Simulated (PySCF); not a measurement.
Level of theory: delta-SCF UKS SCAN, pcX-2 on the ionised atom, pcseg-1 elsewhere, spin-free X2C in PySCF. Geometries: GFN2-xTB; isolated species, one conformer each. Values against the vacuum level.

(1) Rank by computed C 1s binding energy, lowest first.
A. C1 in `[CH:1]#[C:2][Si@H:3]([NH2:4])[N:5]=[CH2:6]`
B. C3 in `[CH2:1]=[C:2]([C:3]#[N:4])[SiH2:5][NH2:6]`
C. C5 in `[SiH3:1][n:2]1[cH:3][cH:4][cH:5][n:6]1`

(2) Rank by computed N 1s binding energy, lowest first.
A. N5 in `[CH:1]#[C:2][Si@H:3]([NH2:4])[N:5]=[CH2:6]`
B. N2 in `[SiH3:1][n:2]1[cH:3][cH:4][cH:5][n:6]1`
C. N4 in `[CH2:1]=[C:2]([C:3]#[N:4])[SiH2:5][NH2:6]`

## Answers

(1) A (290.20 eV), C (290.78 eV), B (292.10 eV).

From the lowest up, the atoms are bonded to: C (triple bond) and H (290.20); N (aromatic in the SMILES), C (aromatic in the SMILES) and H (290.78); N (triple bond) and C (292.10).

(2) A (404.32 eV), C (404.70 eV), B (406.14 eV).

From the lowest up, the atoms are bonded to: C (double bond) and Si (404.32); C (triple bond) (404.70); N (aromatic in the SMILES), C (aromatic in the SMILES) and Si (406.14).

Cost: 3 timed runs behind this (inputs of 12 atoms) took 66 s to 1.9 min of wall time each, on one thread of Arm Neoverse N1 or Arm Neoverse V1. The hosts were shared with other jobs, which can slow a run.
